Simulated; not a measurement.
Minus the highest occupied eigenvalue as an estimate of the ionisation energy, Cm40+ to Cm59+. The LB94 potential has the -1/r tail that LDA and GGA lack but no energy functional. Calculated with a radial shooting solver on a logarithmic mesh with Libxc functionals: scalar-relativistic Kohn-Sham, LB94 model potential, spin-polarised, spherical densities, finite nucleus; open shells are filled with parallel spins first (spin-orbit coupling, left out, can overturn this in heavy ions); Fermi nuclear charge, rms radius 5.8153 fm.

species,configuration,HOMO,-e(HOMO) (eV),<r> (bohr),"IE, NIST (eV)",kind
Cm40+,[Kr] 4d10 4f10,4f down,1868.2,0.301,1810,theory
Cm41+,[Kr] 4d10 4f9,4f down,1940.8,0.299,1890,theory
Cm42+,[Kr] 4d10 4f8,4f down,2014.4,0.296,1980,theory
Cm43+,[Kr] 4d10 4f7,4f up,2102.3,0.293,2060,theory
Cm44+,[Kr] 4d10 4f6,4f up,2178.5,0.290,2160,theory
Cm45+,[Kr] 4d10 4f5,4f up,2255.7,0.288,2240,theory
Cm46+,[Kr] 4d10 4f4,4f up,2333.8,0.285,2320,theory
Cm47+,[Kr] 4d10 4f3,4f up,2412.9,0.283,2410,theory
Cm48+,[Kr] 4d10 4f2,4f up,2493.0,0.280,2490,theory
Cm49+,[Kr] 4d10 4f1,4f up,2573.9,0.278,2580,theory
Cm50+,[Kr] 4d10,4d,3003.7,0.300,2976,theory
Cm51+,[Kr] 4d9,4d down,3079.7,0.298,3050,theory
Cm52+,[Kr] 4d8,4d down,3156.3,0.297,3125,theory
Cm53+,[Kr] 4d7,4d down,3233.5,0.295,3207,theory
Cm54+,[Kr] 4d6,4d down,3311.3,0.293,3284,theory
Cm55+,[Kr] 4d5,4d up,3400.6,0.292,3360,theory
Cm56+,[Kr] 4d4,4d up,3479.7,0.290,3515,theory
Cm57+,[Kr] 4d3,4d up,3559.5,0.289,3593,theory
Cm58+,[Kr] 4d2,4d up,3639.9,0.287,3679,theory
Cm59+,[Kr] 4d1,4d up,3720.9,0.285,3758,theory

Reference values: NIST Atomic Spectra Database (exp. = measured, semi-emp. = semi-empirical, theory = theoretical value adopted there). Open shells are spherical and high-spin; term and fine-structure splittings are not resolved. Spin-orbit splitting is averaged out at the scalar-relativistic level.

Timing: 20 timed runs behind this took 0.16 to 0.21 s of wall time each (median 0.18 s), on one thread (processor not recorded).
